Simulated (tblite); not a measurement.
Parent: `[CH3:1][CH2:2][C@@H:3]1[CH2:4][CH2:5][Si@@H:6]1[NH2:7]` with C1–C2–C3–C4 180°, C5–Si6–N7–H -166° and 59°, C2–C3–C4–C5 -109°, C3–C4–C5–Si6 -11°, C4–C5–Si6–N7 121°, C2–C3–Si6–C5 108°, C5H13NSi.

The geometries are computed with GFN2-xTB (gas phase). One conformer each, not checked by frequencies here.

```csv
coordinate of the parent,value
C1–C2,1.523 Å
C2–C3,1.523 Å
C3–C4,1.546 Å
C4–C5,1.541 Å
C5–Si6,1.903 Å
Si6–N7,1.726 Å
C3–Si6,1.916 Å
C1–C2–C3,111.9°
C2–C3–C4,113.2°
C2–C3–Si6,116.7°
C4–C3–Si6,90.1°
C3–C4–C5,100.7°
C4–C5–Si6,90.7°
C5–Si6–N7,112.6°
C3–Si6–C5,77.0°
C3–Si6–N7,115.3°
```

Q: How does the shared frame change in `[NH2:1][Si@@H:2]1[CH2:3][CH2:4][C@H:5]1[CH2:6][CH2:7][F:8]` with H–N1–Si2–C3 -94° and 46°, C4–C5–C6–C7 178°, C5–C6–C7–F8 -175°, N1–Si2–C3–C4 -121°, Si2–C3–C4–C5 14°, C3–C4–C5–C6 -137°, N1–Si2–C5–C4 133°, C5H12FNSi? Atoms pair as C1 = C7, C2 = C6, C3 = C5, C4 = C4, C5 = C3, Si6 = Si2, N7 = N1 (parent first).

A: 
```tsv
parent	relative	value in the relative	change
C1–C2	C7–C6	1.519 Å	-0.004
C2–C3	C6–C5	1.520 Å	-0.003
C3–C4	C5–C4	1.544 Å	-0.002
C4–C5	C4–C3	1.542 Å	+0.001
C5–Si6	C3–Si2	1.918 Å	+0.015
Si6–N7	Si2–N1	1.722 Å	-0.004
C3–Si6	C5–Si2	1.916 Å	0.000
C1–C2–C3	C7–C6–C5	110.5°	-1.4
C2–C3–C4	C6–C5–C4	114.6°	+1.4
C2–C3–Si6	C6–C5–Si2	119.5°	+2.8
C4–C3–Si6	C4–C5–Si2	90.6°	+0.5
C3–C4–C5	C5–C4–C3	100.0°	-0.7
C4–C5–Si6	C4–C3–Si2	90.6°	-0.1
C5–Si6–N7	C3–Si2–N1	124.8°	+12.2
C3–Si6–C5	C5–Si2–C3	76.2°	-0.8
C3–Si6–N7	C5–Si2–N1	114.1°	-1.2
```

Of the parent's bonds, C5–Si6 changes most (+0.015 Å). Bonds of the relative outside the shared frame: C7–F8 1.377 Å. Point group C1 → C1.

Q: How does the shared frame change in `[CH3:1][CH2:2][C@@H:3]1[CH2:4][C:5](=[O:6])[Si@H:7]1[NH2:8]` with C1–C2–C3–C4 -67°, C5–Si7–N8–H -101° and 39°, C2–C3–C4–C5 -137°, C3–C4–C5–O6 -159°, C4–C5–Si7–N8 -120°, C2–C3–Si7–C5 131°, C5H11NOSi? Atoms pair as C1 = C1, C2 = C2, C3 = C3, C4 = C4, C5 = C5, Si6 = Si7, N7 = N8 (parent first).

A: 
```json
{"parent": "C1–C2", "relative": "C1–C2", "value in the relative": "1.526 Å", "change": "+0.003"}
{"parent": "C2–C3", "relative": "C2–C3", "value in the relative": "1.523 Å", "change": "0.000"}
{"parent": "C3–C4", "relative": "C3–C4", "value in the relative": "1.543 Å", "change": "-0.003"}
{"parent": "C4–C5", "relative": "C4–C5", "value in the relative": "1.519 Å", "change": "-0.022"}
{"parent": "C5–Si6", "relative": "C5–Si7", "value in the relative": "1.944 Å", "change": "+0.041"}
{"parent": "Si6–N7", "relative": "Si7–N8", "value in the relative": "1.719 Å", "change": "-0.007"}
{"parent": "C3–Si6", "relative": "C3–Si7", "value in the relative": "1.925 Å", "change": "+0.009"}
{"parent": "C1–C2–C3", "relative": "C1–C2–C3", "value in the relative": "112.3°", "change": "+0.4"}
{"parent": "C2–C3–C4", "relative": "C2–C3–C4", "value in the relative": "114.9°", "change": "+1.7"}
{"parent": "C2–C3–Si6", "relative": "C2–C3–Si7", "value in the relative": "118.9°", "change": "+2.2"}
{"parent": "C4–C3–Si6", "relative": "C4–C3–Si7", "value in the relative": "92.6°", "change": "+2.5"}
{"parent": "C3–C4–C5", "relative": "C3–C4–C5", "value in the relative": "98.6°", "change": "-2.1"}
{"parent": "C4–C5–Si6", "relative": "C4–C5–Si7", "value in the relative": "92.6°", "change": "+1.9"}
{"parent": "C5–Si6–N7", "relative": "C5–Si7–N8", "value in the relative": "124.4°", "change": "+11.8"}
{"parent": "C3–Si6–C5", "relative": "C3–Si7–C5", "value in the relative": "73.7°", "change": "-3.3"}
{"parent": "C3–Si6–N7", "relative": "C3–Si7–N8", "value in the relative": "114.8°", "change": "-0.5"}
```

Of the parent's bonds, C5–Si6 changes most (+0.041 Å). Bonds of the relative outside the shared frame: C5=O6 1.205 Å. Point group C1 → C1.

Timing: 3 timed runs behind this (GFN2-xTB geometry optimisation; inputs of 19 to 20 atoms) took 1.2 to 2.6 s of wall time each, on one thread of Intel Xeon at 2.5 GHz or Intel Xeon at 2.7 GHz. The hosts were shared with other jobs.
